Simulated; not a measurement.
The numbers below are computed, except where a source is named.
Ionisation of Pu, [Rn] 5f6 7s2, to Pu+, [Rn] 5f6 7s1, under several functionals. Dirac Kohn-Sham, spin-unpolarised, spherical densities, finite nucleus; open shells fill j = l - 1/2 first; a radial shooting solver on a logarithmic mesh with Libxc functionals.

functional                                      E(Pu) (hartree)  Exc (hartree)  IE (eV)  -e(HOMO) (eV)  <r> HOMO (bohr)  IE error (eV)
revPBE                                              -29670.3184      -498.7169    6.206          2.058            1.430         +0.181
exchange-only PBE                                   -29663.9188      -492.2379    5.743          1.162            1.451         -0.282
SOGGA                                               -29661.8641      -490.1893    6.213          2.035            1.432         +0.188
BLYP                                                -29671.1084      -499.4999    6.263          1.867            1.438         +0.237
exchange-only B88                                   -29665.9612      -494.3040    5.719          1.154            1.450         -0.307
LDA (Slater exchange, Perdew-Wang correlation)      -29655.1059      -483.3776    6.539          2.248            1.433         +0.513

NIST Atomic Spectra Database: 6.026 eV (measured). Closest: revPBE. The Delta-SCF values span 0.82 eV, the total energies 16.00 hartree. The highest occupied level is 5f5/2. Spin polarisation and multiplet splitting are left out, so open shells lie too high by an amount that depends on their filling.

Beside tabulated values, note that spin-unpolarised runs miss the spin-polarisation part of the exchange energy of open shells.

Timing: 12 timed runs behind this took 0.21 to 0.23 s of wall time each (median 0.22 s), on one thread (processor not recorded).
